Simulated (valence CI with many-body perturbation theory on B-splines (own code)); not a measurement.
# Rn⁴⁺: electric-dipole lines

Level of theory: relativistic CI+MBPT: four valence electrons over a frozen Dirac-Fock core [Xe] 4f14 5d10, a basis of 11 s, 11 p, 9 d, 7 f, 5 g, 2 h, 1 i functions for each j, with the one-electron correlation potential Σ1, the two-electron term Σ2, the three-electron term Σ3, Breit, model QED; selected CI, second order for the rest, scaled by the run's own slope (own B-spline code, finite nucleus).

No measured levels were compared; by estimate levels hold to about 250 cm⁻¹ or 0.2 % of their energy and the worst to 1 %, as in measured heavy ions of charge 2 to 7; those with d or f electrons hold less well. Core correlation moves these levels by up to 15000 cm⁻¹, and in measured spectra 5 to 20 % of such shifts remained as error; rates that hang on mixing are uncertain with them. The list stops below the first excitations out of the core.

Lines 151 to 200 of 229 in falling wavelength, among levels below 276310 cm⁻¹, chosen from the strongest by gf and those to the six lowest levels. Wavelengths and rates use the calculated energies, so an error of 400 cm⁻¹ moves a line at 964.1 Å by 0.39 % and its rate by three times that or more. Electric multipoles are in the length gauge, E1 and E2 with the static RPA response of the core. Weak lines are less certain than strong ones. Lines between different terms over intervals too small for the method are left out, as are lines whose strength nearly cancels. The highest levels of a list are the least certain.

Levels are named by their leading jj configuration (3d3/2^4 stands for four electrons in 3d with j = 3/2), which in mixed levels can hold well under half, so a name can repeat and another be missing. Letters in brackets count levels of one name in rising energy.

```csv
λ vac (Å),Upper,Lower,A (s⁻¹),S (a.u.) with core polarisation,S without
964.1,(6s 6p1/2^2 6d3/2) J=1,(6s^2 6p1/2 6d3/2) J=2,2.80e+08,3.72e-01,5.63e-01
953.6,(5f7/2 6s^2 6p3/2) J=3,(6s 6p1/2^2 6p3/2) J=2,9.62e+06,2.88e-02,3.59e-02
949.6,(6s 6p1/2^2 6d3/2) J=2,(6s^2 6p1/2 6d3/2) J=2,1.86e+08,3.92e-01,6.14e-01
944.9,(6s^2 6p1/2 6d5/2) J=2,(6s^2 6p3/2^2) J=2,1.92e+06,4.00e-03,6.98e-03
944.3,(6s^2 6p1/2 6d5/2) J=3,(6s^2 6p3/2^2) J=2,4.58e+07,1.33e-01,2.52e-01
940.8,(5f5/2 6s^2 6p3/2) J=2,(6s 6p1/2^2 6p3/2) J=2,3.91e+06,8.03e-03,8.84e-03
920.3,(5f5/2 6s^2 6p3/2) J=1,(6s 6p1/2^2 6p3/2) J=2,4.26e+05,4.92e-04,5.13e-04
918.6,(6s^2 6p1/2 7s) J=1,(6s^2 6p3/2^2) J=2,7.96e+05,9.14e-04,6.93e-04
903.1,(6s 6p1/2 6p3/2^2) J=1 [b],(6s^2 6p3/2^2) J=0,5.31e+07,5.79e-02,1.11e-01
900.9,(6s 6p1/2^2 6p3/2) J=1,(6s^2 6p1/2 6p3/2) J=2,4.10e+08,4.43e-01,6.70e-01
873.3,(6s 6p1/2 6p3/2^2) J=1 [a],(6s^2 6p3/2^2) J=2,2.88e+08,2.84e-01,3.70e-01
861.6,(5f7/2 6s^2 6p3/2) J=2,(6s 6p1/2^2 6p3/2) J=2,5.38e+05,8.49e-04,8.83e-04
859.0,(6s 6p1/2^2 6p3/2) J=1,(6s^2 6p1/2 6p3/2) J=1,1.60e+08,1.50e-01,2.00e-01
846.6,(6s 6p1/2 6p3/2^2) J=2 [b],(6s^2 6p3/2^2) J=2,3.43e+08,5.13e-01,7.60e-01
830.9,(6s 6p1/2^2 6d3/2) J=1,(6s 6p1/2^2 6p3/2) J=1,3.91e+08,3.32e-01,4.30e-01
801.3,(6s 6p1/2 6p3/2^2) J=1 [b],(6s^2 6p3/2^2) J=2,2.15e+08,1.64e-01,2.52e-01
801.1,(6s 6p1/2 6p3/2^2) J=2 [a],(6s^2 6p1/2 6p3/2) J=2,5.60e+06,7.10e-03,5.35e-03
783.5,(6s^2 6p1/2 6d3/2) J=2,(6s^2 6p1/2 6p3/2) J=2,2.40e+08,2.85e-01,2.98e-01
780.2,(6s^2 6p3/2 6d3/2) J=1,(6s^2 6p3/2^2) J=0,1.96e+07,1.38e-02,1.12e-02
767.7,(6s 6p1/2 6p3/2^2) J=2 [a],(6s^2 6p1/2 6p3/2) J=1,3.46e+07,3.87e-02,1.52e-02
751.6,(6s^2 6p1/2 6d3/2) J=2,(6s^2 6p1/2 6p3/2) J=1,1.15e+07,1.20e-02,1.32e-02
751.4,(6s 6p1/2 6p3/2^2) J=3,(6s^2 6p1/2 6p3/2) J=2,6.47e+08,9.48e-01,9.81e-01
744.8,(6s^2 6p3/2 7p1/2) J=1,(6s 6p1/2^2 6p3/2) J=2,3.40e+06,2.08e-03,2.37e-03
744.8,(6s^2 6p3/2 6d5/2) J=2,(6s^2 6p3/2^2) J=2,7.64e+08,7.79e-01,7.82e-01
741.6,(6s^2 6p3/2 7p1/2) J=2,(6s 6p1/2^2 6p3/2) J=2,8.51e+05,8.56e-04,8.68e-04
740.2,(6s^2 6p3/2 7s) J=1 [a],(6s^2 6p3/2^2) J=0,3.67e+08,2.20e-01,3.47e-01
727.4,(6s 6p1/2^2 6d3/2) J=1,(6s 6p1/2^2 6p3/2) J=2,1.37e+08,7.81e-02,1.00e-01
719.2,(6s 6p1/2^2 6d3/2) J=2,(6s 6p1/2^2 6p3/2) J=2,6.98e+08,6.41e-01,7.71e-01
709.3,(6s^2 6p3/2 6d3/2) J=3,(6s^2 6p3/2^2) J=2,6.94e+08,8.55e-01,1.12e+00
704.7,(6s^2 6p3/2 6d3/2) J=2,(6s^2 6p3/2^2) J=2,2.59e+07,2.24e-02,9.48e-03
703.1,(6s^2 6p3/2 6d3/2) J=1,(6s^2 6p3/2^2) J=2,3.47e+08,1.78e-01,1.39e-01
699.3,(6s^2 6p1/2 6d3/2) J=1,(6s^2 6p1/2 6p3/2) J=2,3.73e+08,1.89e-01,2.38e-01
689.0,(6s^2 6p1/2 6d5/2) J=2,(6s^2 6p1/2 6p3/2) J=2,1.19e+08,9.57e-02,9.22e-02
688.7,(6s^2 6p1/2 6d5/2) J=3,(6s^2 6p1/2 6p3/2) J=2,5.01e+09,5.66e+00,7.20e+00
679.9,(6s^2 6p3/2 7s) J=1 [b],(6s^2 6p3/2^2) J=0,6.46e+09,3.00e+00,3.33e+00
674.9,(6s^2 6p1/2 7s) J=1,(6s^2 6p1/2 6p3/2) J=2,2.69e+09,1.22e+00,1.06e+00
673.7,(6s^2 6p1/2 6d3/2) J=1,(6s^2 6p1/2 6p3/2) J=1,1.36e+08,6.17e-02,4.37e-02
664.2,(6s^2 6p1/2 6d5/2) J=2,(6s^2 6p1/2 6p3/2) J=1,8.62e+09,6.23e+00,8.00e+00
662.6,(6s 6p1/2^2 6p3/2) J=1,(6s^2 6p1/2^2) J=0,1.27e+09,5.47e-01,8.44e-01
661.4,(6s^2 6p1/2 7s) J=0 [a],(6s^2 6p1/2 6p3/2) J=1,1.01e+09,1.44e-01,8.98e-02
658.9,(6s^2 6p3/2 7s) J=2,(6s^2 6p3/2^2) J=2,1.10e+09,7.75e-01,6.36e-01
651.9,(6s^2 6p3/2 6d5/2) J=3,(6s^2 6p3/2^2) J=2,1.75e+10,1.67e+01,2.06e+01
651.1,(6s^2 6p1/2 7s) J=1,(6s^2 6p1/2 6p3/2) J=1,5.36e+08,2.19e-01,1.90e-01
650.2,(6s 6p1/2 6p3/2^2) J=1 [a],(6s^2 6p1/2 6p3/2) J=2,1.91e+08,7.79e-02,7.53e-02
640.7,(6s^2 6p1/2 7s) J=0 [b],(6s^2 6p1/2 6p3/2) J=1,7.81e+09,1.01e+00,1.17e+00
635.2,(6s 6p1/2 6p3/2^2) J=2 [b],(6s^2 6p1/2 6p3/2) J=2,6.05e+09,3.83e+00,5.41e+00
628.0,(6s 6p1/2 6p3/2^2) J=1 [a],(6s^2 6p1/2 6p3/2) J=1,4.70e+09,1.73e+00,2.38e+00
623.2,(6s 6p3/2^3) J=1,(6s^2 6p3/2^2) J=0,1.20e+10,4.31e+00,5.72e+00
620.6,(6s^2 6p3/2 7s) J=1 [b],(6s^2 6p3/2^2) J=2,1.24e+10,4.38e+00,5.08e+00
620.0,(6s 6p3/2^3) J=2,(6s^2 6p3/2^2) J=2,1.86e+10,1.09e+01,1.44e+01
```

Time and hardware: the calculation behind this took 7.8 min of wall time on one thread of Intel Xeon at 2.3 GHz. The host was shared, so the time is rough.
